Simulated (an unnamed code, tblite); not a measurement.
Cost and result up the ladder for W(NtBu)2F2 (C₈H₁₈F₂N₂W) (31 atoms). Charge 0, multiplicity 1. Geometry: PBE-D4/def2-SVP.

| atom | x (Å) | y (Å) | z (Å) |
| --- | --- | --- | --- |
| W1 | 0.722 | -1.970 | -0.569 |
| N2 | 0.887 | -0.496 | -1.521 |
| C3 | 0.817 | 0.873 | -1.982 |
| C4 | 1.088 | 1.838 | -0.811 |
| C5 | -0.584 | 1.125 | -2.575 |
| C6 | 1.898 | 1.053 | -3.069 |
| H7 | 2.071 | 1.622 | -0.346 |
| H8 | 1.091 | 2.889 | -1.164 |
| H9 | 0.307 | 1.739 | -0.032 |
| H10 | -0.661 | 2.160 | -2.967 |
| H11 | -0.787 | 0.420 | -3.405 |
| H12 | -1.367 | 0.984 | -1.803 |
| H13 | 2.906 | 0.857 | -2.653 |
| H14 | 1.726 | 0.346 | -3.905 |
| H15 | 1.877 | 2.086 | -3.471 |
| N16 | -0.113 | -1.617 | 0.943 |
| C17 | -0.810 | -0.893 | 1.985 |
| C18 | -1.930 | -0.039 | 1.360 |
| C19 | 0.199 | -0.002 | 2.738 |
| C20 | -1.417 | -1.936 | 2.948 |
| H21 | -2.633 | -0.677 | 0.788 |
| H22 | -2.502 | 0.493 | 2.148 |
| H23 | -1.509 | 0.717 | 0.668 |
| H24 | -0.302 | 0.542 | 3.565 |
| H25 | 1.014 | -0.617 | 3.168 |
| H26 | 0.651 | 0.741 | 2.054 |
| H27 | -2.129 | -2.593 | 2.410 |
| H28 | -0.620 | -2.572 | 3.381 |
| H29 | -1.957 | -1.434 | 3.776 |
| F30 | 2.482 | -2.516 | -0.104 |
| F31 | -0.416 | -3.127 | -1.557 |

The unnamed code on 4 threads of Arm Neoverse V1 on a shared host; xTB runs through tblite. Times are rough, summed over both states, and most runs start from the orbitals of an earlier one. PBE0-D4/def2-SVP serves as the yardstick here, not as an exact answer. The other state is a doublet.

In the def2 sets W takes a core potential; there is no spin–orbit coupling. The xTB rows come from tblite.

Raw xTB energies of ions are shifted by several eV.

| level | functions | wall time |
| --- | --- | --- |
| GFN2-xTB | 75 | – |
| GFN1-xTB | 93 | – |
| PBE-D4/def2-SVP | 290 | 30 s |
| PBE0-D4/def2-SVP | 290 | 97 s |

(1) Estimate what each level gives for the vertical IE (eV).

Answers

(1) 
```json
{"level": "GFN2-xTB", "vertical IE (eV)": "12.20", "difference from PBE0-D4/def2-SVP (eV)": "3.54"}
{"level": "GFN1-xTB", "vertical IE (eV)": "13.18", "difference from PBE0-D4/def2-SVP (eV)": "4.53"}
{"level": "PBE-D4/def2-SVP", "vertical IE (eV)": "8.33", "difference from PBE0-D4/def2-SVP (eV)": "-0.33"}
{"level": "PBE0-D4/def2-SVP", "vertical IE (eV)": "8.66", "difference from PBE0-D4/def2-SVP (eV)": "0.00"}
```
